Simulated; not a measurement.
Nd(fmdH)3 (C3H9N6Nd). Total charge 0; quartet. Geometry PBE-D4/def2-SVP.

```xyz
19

Nd   -0.101   -0.012   -0.015
N    -1.588    1.556    1.175
C    -0.611    1.964    1.985
N     0.566    1.342    1.937
H    -2.445    2.108    1.255
H    -0.775    2.820    2.689
H     1.262    1.724    2.580
N    -0.850    0.102   -2.363
C     0.249    0.755   -2.744
N     1.104    1.173   -1.812
H    -1.432   -0.211   -3.142
H     0.452    0.943   -3.830
H     1.924    1.651   -2.190
N    -0.857   -2.235    0.739
C     0.386   -2.717    0.763
N     1.375   -1.965    0.284
H    -1.549   -2.863    1.155
H     0.595   -3.734    1.184
H     2.297   -2.402    0.351
```

In the def2 sets Nd takes a core potential; there is no spin–orbit coupling. B3LYP takes the VWN-RPA correlation. With an open 4f shell the SCF may have ended on a state above the lowest.

Estimate the α-spin orbital energies around the gap (eV) with PBE-D4/def2-SVP, PBE-D4/def2-TZVP, r2SCAN-D4/def2-TZVP, B3LYP-D4/def2-TZVP, BHLYP-D4/def2-TZVP.


```csv
orbital,PBE-D4/def2-SVP,PBE-D4/def2-TZVP,r2SCAN-D4/def2-TZVP,B3LYP-D4/def2-TZVP,BHLYP-D4/def2-TZVP
HOMO−9,-6.88,-7.14,-7.53,-8.43,-11.21
HOMO−8,-6.46,-6.65,-6.95,-8.12,-10.91
HOMO−7,-5.77,-6.01,-6.36,-8.03,-10.91
HOMO−6,-5.77,-6.01,-6.36,-8.03,-10.14
HOMO−5,-4.84,-5.13,-5.66,-7.76,-9.52
HOMO−4,-4.84,-5.12,-5.57,-7.11,-8.76
HOMO−3,-4.80,-5.05,-5.57,-7.11,-8.76
HOMO−2,-4.53,-4.76,-5.24,-6.03,-7.32
HOMO−1,-4.42,-4.64,-5.24,-6.02,-7.31
HOMO,-4.42,-4.64,-5.17,-5.94,-7.23
LUMO,-3.19,-3.38,-2.69,-1.40,0.74
LUMO+1,-3.18,-3.38,-2.69,-1.40,1.21
LUMO+2,-3.18,-3.37,-2.56,-1.39,1.21
LUMO+3,-2.80,-3.01,-2.23,-1.21,1.33
LUMO+4,-0.36,-0.68,-0.53,-0.02,1.57
LUMO+5,-0.35,-0.68,-0.53,-0.02,1.72
β HOMO,-4.73,-5.02,-5.23,-5.96,-7.24
β LUMO,-1.94,-2.15,-1.26,-0.17,0.73
```

Wall time of the runs with 19 atoms in the input: PBE-D4/def2-SVP single point, 25 s; PBE-D4/def2-TZVP single point, 42 s; B3LYP-D4/def2-TZVP single point, 1.7 min; BHLYP-D4/def2-TZVP single point, 2.7 min; r2SCAN-D4/def2-TZVP single point, 3.3 min. They ran on 4 threads of AMD EPYC 9R45. Launch command: `dft run in.yaml --threads 4 --pin off --events-out ev --progress --plain --max-ram 6963MiB`. This isn't a like-for-like benchmark. The hosts were shared with other jobs. The program was a development build.
